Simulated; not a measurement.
**Abstraction of H: C3H2F4 + HSe → C3HF4 + H2Se**

Species: C3H2F4 `F/C=C(\F)C(F)F`, singlet; HSe, doublet; C3HF4 `F/[C]=C(\F)C(F)F`, doublet; H2Se (hydrogen selenide) `[SeH2]`, singlet. A radical takes H: the energy is the difference in strength between the C–H bond broken and the Se–H bond made.

Shapes, held fixed at every level: PBE0-D4/def2-TZVP. Flexible molecules stand in one conformer, not always the lowest. Programs: an electronic-structure code. The zero-point and thermal change to 298 K, harmonic and unscaled (PBE0-D4/def2-TZVP), is -10.7 kJ/mol.

Task: Estimate ΔH(298 K) of this reaction.

Result: B2PLYP/def2-TZVPP gives ΔH(298 K) = +145.4 kJ/mol; the levels span +125.9 to +145.4. The median of the levels is +141.4. No measured value is set beside it here. Spin contamination: C3HF4 (⟨S²⟩ up to 0.94). Open shells run unrestricted. Relativity is left out for Se. Outer-core shells of Se are correlated, in sets that cover them unevenly.

```csv
level,kind,ΔH(298 K) (kJ/mol)
HF/def2-TZVPP,Hartree–Fock,+142.0
r2SCAN-D4/def2-TZVPP,meta-GGA,+125.9
B3LYP-D4/def2-TZVPP,global hybrid,+141.4
PBE0-D4/def2-TZVPP,global hybrid,+137.0
r2SCAN0-D4/def2-TZVPP,global hybrid,+133.7
wB97X-V/def2-TZVPP,range-separated hybrid,+145.3
B2PLYP/def2-TZVPP,double hybrid,+145.4
```

Cost: 32 timed runs behind this (inputs of 2 to 9 atoms) needed 0.45 s to 5.1 min of wall time each (median 4.2 s), on 2 to 4 threads of AMD EPYC 7R13 or Arm Neoverse V1 (where recorded), plus one NVIDIA H100 GPU for 8 of the runs. Some hosts and some GPUs were shared with other jobs. The program was a development build.
